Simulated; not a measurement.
Energy difference R1 + R2 → P1 + P2, each structure at its B3LYP-D3(BJ)/def2-SVP stationary point, reached from a drawn start (curvature not checked).
R1: C8H20O4Si (SMILES CCO[Si](OCC)(OCC)OCC), charge 0, multiplicity 1.
R2: O atom, charge 0, multiplicity 3.
P1: C8H19O4Si (SMILES C[CH]O[Si](OCC)(OCC)OCC), charge 0, multiplicity 2.
P2, OH (SMILES [OH]) (charge 0, multiplicity 2):
| atom | x (Å) | y (Å) | z (Å) |
|---|---|---|---|
| O | 0.0000 | 0.0000 | 0.4905 |
| H | 0.0000 | 0.0000 | -0.4905 |

P less R. No zero-point or thermal terms; singlets are restricted closed shells; open shells are unrestricted; no spin–orbit coupling. One arrangement of each flexible species, with no search for the lowest.

Frozen-core correlation throughout.

Codes used: the program with Gaussian orbitals. No computed number here is a measurement.

```csv
level,reaction energy (meV)
HF/cc-pV(T+d)Z,456.0
PBE/def2-TZVPP,-541.9
r2SCAN/def2-TZVPP,-484.5
PBE0/def2-TZVPP,-330.1
wB97X-V/def2-TZVPP,-203.1
MP2/cc-pV(D+d)Z,242.6
MP2/cc-pV(T+d)Z,…
SCS-MP2/cc-pV(D+d)Z,…
SCS-MP2/cc-pV(T+d)Z,…
```

**Question.** Some entries are withheld; supply them.

**Answer.** 
- MP2/cc-pV(T+d)Z, reaction energy (meV): -19.9
- SCS-MP2/cc-pV(D+d)Z, reaction energy (meV): 291.4
- SCS-MP2/cc-pV(T+d)Z, reaction energy (meV): 21.2
